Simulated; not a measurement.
Consider the redistribution: `[BH2][SbH][SiH3]` + `CO[SiH2]CF` → `B[SiH2]CF` + `C[O][SbH][SiH3]`.

Program: an electronic-structure code. Geometries: PBE0-D4/def2-TZVP. ΔE: electronic, gas phase. CBS: MP2 limit from def2 TZ/QZ plus the TZ coupled-cluster correction, frozen cores. def2 core potentials past Kr. For Sb outer-core shells are correlated without core-valence functions, which leaves a few kJ/mol of doubt a bond. One conformer a species, not always the lowest.

```json
{"species": "`[BH2][SbH][SiH3]`", "CCSD/def2-TZVPP energy (Eh)": "-556.98192"}
{"species": "`CO[SiH2]CF`", "CCSD/def2-TZVPP energy (Eh)": "-544.18636"}
{"species": "`B[SiH2]CF`", "CCSD/def2-TZVPP energy (Eh)": "-455.13801"}
{"species": "`C[O][SbH][SiH3]`", "CCSD/def2-TZVPP energy (Eh)": "-645.97214"}
```

(1) Work out ΔE.

Largest T1 diagnostic among the species: 0.015.

Answers

(1) ΔE = (-455.13801) + (-645.97214) − (-556.98192) − (-544.18636) = 0.05813 Eh = +152.6 kJ/mol. CCSD(T)/CBS gives +147.2 kJ/mol.

From PBE to PBE0 (25 % exact exchange), in def2-TZVPP and without D4, ΔE moves by +12.2 kJ/mol.

Wall times of runs on species here (9 to 12 atoms): PBE0-D4/def2-TZVPP single point (4 runs), 2.3 to 3.5 s each; PBE0-D4/def2-TZVP vibrational analysis (3 runs), 1.9 to 2.7 min each. They ran on 2 to 4 threads of Arm Neoverse V1 or Arm Neoverse V2. The hosts were shared, and the program was a development build.
